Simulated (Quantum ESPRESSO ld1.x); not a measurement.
U48+, 44 electrons, occupied as [Kr] 4d8.

Calculated with ld1.x of Quantum ESPRESSO 7.5: scalar-relativistic Kohn-Sham, LDA (Slater exchange, Perdew-Zunger correlation), spin-polarised, spherical densities, point nucleus; open shells are filled with parallel spins first.

Energy parts (eV):
| part | energy |
|---|---|
| total | -718326.7 |
| kinetic | 853049.1 |
| electron-nucleus | -1715311.0 |
| Hartree | 153786.4 |
| exchange-correlation | -9851.2 |

Orbitals (lengths in bohr, moments of r in powers of bohr; <r^-3> diverges for s and p1/2; r(max) is where P^2 peaks):
| orbital | occ. | eigenvalue (eV) | r(max) | <r^-3> | <r^2> |
|---|---|---|---|---|---|
| 1s up | 1 | -118333 | 0.0081 | - | 0.0002615 |
| 1s down | 1 | -118332 | 0.0081 | - | 0.0002615 |
| 2s up | 1 | -24004.5 | 0.048 | - | 0.003908 |
| 2s down | 1 | -24001.7 | 0.048 | - | 0.003907 |
| 2p up | 3 | -20327.9 | 0.041 | 47500 | 0.003497 |
| 2p down | 3 | -20325.5 | 0.041 | 47510 | 0.003496 |
| 3s up | 1 | -7743.70 | 0.136 | - | 0.02467 |
| 3s down | 1 | -7741.86 | 0.136 | - | 0.02466 |
| 3p up | 3 | -6718.42 | 0.138 | 11760 | 0.02630 |
| 3p down | 3 | -6716.44 | 0.138 | 11770 | 0.02628 |
| 3d up | 5 | -5847.85 | 0.113 | 1307 | 0.02175 |
| 3d down | 5 | -5845.32 | 0.113 | 1307 | 0.02174 |
| 4s up | 1 | -3427.02 | 0.293 | - | 0.1009 |
| 4s down | 1 | -3421.27 | 0.293 | - | 0.1010 |
| 4p up | 3 | -3059.02 | 0.308 | 3790 | 0.1125 |
| 4p down | 3 | -3053.40 | 0.308 | 3786 | 0.1126 |
| 4d up | 5 | -2716.08 | 0.303 | 411.7 | 0.1133 |
| 4d down | 3 | -2710.42 | 0.303 | 411.5 | 0.1134 |
| 5s up | 0 | -1910.88 | 0.535 | - | 0.3038 |
| 5s down | 0 | -1908.13 | 0.535 | - | 0.3044 |
| 5p up | 0 | -1748.34 | 0.566 | 1605 | 0.3390 |
| 5p down | 0 | -1745.87 | 0.566 | 1601 | 0.3397 |

The highest occupied level is 4d down at -2710.4 eV. Summed over all electrons, <r^2> = 2.238 bohr^2, which gives a Langevin (diamagnetic) susceptibility term of -1.77 x 10^-6 cm^3/mol. Spin moment in Bohr magnetons: 2. The density falls to 0.001 e/bohr^3 at r = 0.89 bohr.

Time and hardware: the calculation behind this needed 0.7 s on one thread (processor not recorded).
